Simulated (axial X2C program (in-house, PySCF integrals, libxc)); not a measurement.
## CfN: the levels of the configuration f9 s0

Calculated with an in-house all-electron X2C program for linear molecules (integrals from PySCF): two-component X2C with atomic mean-field Coulomb and Gaunt terms, basis Cf dyall-v3z, N dyall-av3z (cores contracted in-house). Orbitals come from Hartree–Fock averaged over the configuration Cf f9 s0; CI then distributes these electrons over the f, s shells of Cf.

R = 2.005 Å (near the minimum of the configuration average).

Active spinors (ω > 0):

```tsv
shell	ω	ε (eV)	character
f	5/2	-9.82	100% Cf f
f	3/2	-9.71	99% Cf f
f	1/2	-9.40	95% Cf f
f	7/2	-8.21	100% Cf f
f	5/2	-8.13	100% Cf f
f	1/2	-8.00	98% Cf f
f	3/2	-7.92	98% Cf f
s	1/2	1.56	65% Cf s, 16% N p, 10% Cf d
```

Lowest levels of this model:

```tsv
Ω	energy (cm⁻¹)	g∥	μ (D)	configuration
13/2	0	16.76	-2.33	100% f9
15/2	416	19.45	-2.27	100% f9
11/2	789	14.04	-2.31	100% f9
1/2	1269	1.34	-2.31	100% f9
3/2	1564	3.98	-2.30	100% f9
9/2	1671	11.47	-2.29	100% f9
5/2	1942	6.53	-2.28	100% f9
7/2	2060	9.01	-2.28	100% f9
11/2	7622	13.69	-2.35	100% f9
13/2	7760	16.45	-2.30	100% f9
9/2	8136	10.62	-2.34	100% f9
1/2	8396	1.48	-2.31	100% f9
3/2	8568	4.41	-2.31	100% f9
5/2	8666	7.15	-2.31	100% f9
7/2	8692	9.04	-2.31	100% f9
11/2	8997	14.52	-2.35	100% f9
7/2	9123	8.41	-2.31	100% f9
9/2	9578	11.95	-2.29	100% f9
5/2	9736	5.40	-2.29	100% f9
1/2	9826	1.23	-2.31	100% f9
3/2	9929	3.33	-2.30	100% f9
9/2	10118	11.56	-2.30	100% f9
1/2	10224	1.04	-2.30	100% f9
3/2	10480	3.50	-2.28	100% f9
7/2	10521	8.88	-2.31	100% f9
5/2	10725	6.14	-2.29	100% f9
11/2	12602	14.61	-2.31	100% f9
```

g∥ is the magnitude of 2⟨Lz + ge Sz⟩ for the +Ω component. μ is positive if the N end is positive.

(1) From Ω and g∥ of the lowest level, whose 2⟨Lz + ge Sz⟩ is positive, find ⟨Sz⟩ and ⟨Lz⟩ (ge = 2.0023).

Occupations of the active spinors in the lowest level by ω, shell by shell in order of energy: -7/2: 0.02; -5/2: 0.95 0.06; -3/2: 0.90 0.12; -1/2: 0.84 0.16 0.00; 1/2: 0.91 0.90 0.00; 3/2: 0.85 0.30; 5/2: 1.00 1.00; 7/2: 1.00. The leading determinant has weight 0.56 among 325.

This point took 3.6 s on 1 thread of Arm Neoverse V1, on a shared host.

There is no dynamic correlation: spin–orbit spacings and, for f shells, spacings inside one term are the most reliable numbers, splittings between terms come out too wide, and energies between configurations are not reliable, so the lowest level need not be the ground state of the molecule. At most 4 roots were kept for each Ω > 0 (twice that for Ω = 0) within 2.2 eV of the lowest, so higher up levels can be missing between those listed; levels with Ω > 0 are doubly degenerate and listed once, Ω = 0 levels singly. States that fill the shells left empty in the average are placed too high. Along the bond the averaged SCF switches between close solutions, so this one may not be the lowest.

## Answers

(1) Ω = ⟨Lz⟩ + ⟨Sz⟩ = 13/2 and ⟨Lz⟩ + ge⟨Sz⟩ = 8.380, so ⟨Sz⟩ = 1.88 and ⟨Lz⟩ = 4.62.
